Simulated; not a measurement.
Reactions of CH₉BSi₂ (`B[SiH2]C[SiH3]`).

Gas-phase electronic energies from the program, PBE0-D4/def2-TZVP geometries. CCSD(T)/CBS adds triple-zeta CCSD(T) − MP2 to the extrapolated MP2 energy (def2 sets, frozen cores). This one scheme is used for every species. Triplets are unrestricted, without spin–orbit coupling. Elements past krypton have def2 core potentials. For As, Te outer-core shells are correlated without core-valence functions, which leaves a few kJ/mol of doubt a bond. Scalar relativity is left out up to krypton. Each species was taken in one conformer, which may not be the lowest. Close contacts that the SMILES don't draw, and that count in the energies: F···B 1.84 Å in `B[SiH2][SiH2]CF`.

```json
{"reaction": "`B[SiH2]C[SiH3]` + H–F → `B[SiH2]CF` + SiH₄", "CCSD(T)/CBS(def2) (kJ/mol)": "122"}
{"reaction": "`B[SiH2]C[SiH3]` + `N[SiH2]F` → `B[SiH2]N[SiH2]F` + `C[SiH3]`", "CCSD(T)/CBS(def2) (kJ/mol)": "?"}
{"reaction": "`B[SiH2]C[SiH3]` + `CO[AsH2]` → `CO[AsH][SiH3]` + `B[SiH2]C`", "CCSD(T)/CBS(def2) (kJ/mol)": "-13"}
{"reaction": "`B[SiH2]C[SiH3]` → `B[SiH2][SiH3]` + `[CH2]` (triplet)", "CCSD(T)/CBS(def2) (kJ/mol)": "466"}
{"reaction": "`B[SiH2]C[SiH3]` + `C[SiH2]N` → `C[SiH2]N[SiH3]` + `B[SiH2]C`", "CCSD(T)/CBS(def2) (kJ/mol)": "?"}
{"reaction": "`B[SiH2]C[SiH3]` + H₂Te → `[SiH3]C[SiH2][TeH]` + BH₃", "CCSD(T)/CBS(def2) (kJ/mol)": "-87"}
{"reaction": "`B[SiH2]C[SiH3]` + HCl → `[SiH3]C[SiH2]Cl` + BH₃", "CCSD(T)/CBS(def2) (kJ/mol)": "-121"}
{"reaction": "`B[SiH2]C[SiH3]` + CH₃OH → `CO[SiH2]C[SiH3]` + BH₃", "CCSD(T)/CBS(def2) (kJ/mol)": "?"}
{"reaction": "`B[SiH2]C[SiH3]` → `BC[SiH3]` + `[SiH2]`", "CCSD(T)/CBS(def2) (kJ/mol)": "194"}
{"reaction": "`B[SiH2]C[SiH3]` + `FC[SiH3]` → `B[SiH2][SiH2]CF` + `C[SiH3]`", "CCSD(T)/CBS(def2) (kJ/mol)": "-21"}
```

Q: Fill in the missing values. (Best estimate.)

A: The calculation gave: `B[SiH2]C[SiH3]` + `N[SiH2]F` → `B[SiH2]N[SiH2]F` + `C[SiH3]`: -44.5 kJ/mol; `B[SiH2]C[SiH3]` + `C[SiH2]N` → `C[SiH2]N[SiH3]` + `B[SiH2]C`: -53.3 kJ/mol; `B[SiH2]C[SiH3]` + CH₃OH → `CO[SiH2]C[SiH3]` + BH₃: -115.4 kJ/mol.

Largest T1 diagnostic: 0.014, for `B[SiH2][SiH3]`.

Wall-clock times of runs on species here (2 to 15 atoms): PBE0-D4/def2-TZVP relaxation (25 runs), 0.65 s to 2.6 min each on 2 to 4 threads, plus one NVIDIA H100 GPU for one of the runs; PBE0-D4/def2-TZVP vibrational analysis (21 runs), 0.9 s to 13 min each on 2 to 4 threads. They ran on various AMD EPYC, Arm Neoverse and Intel Xeon processors (where recorded). Some hosts and some GPUs were shared, and the program was a development build.
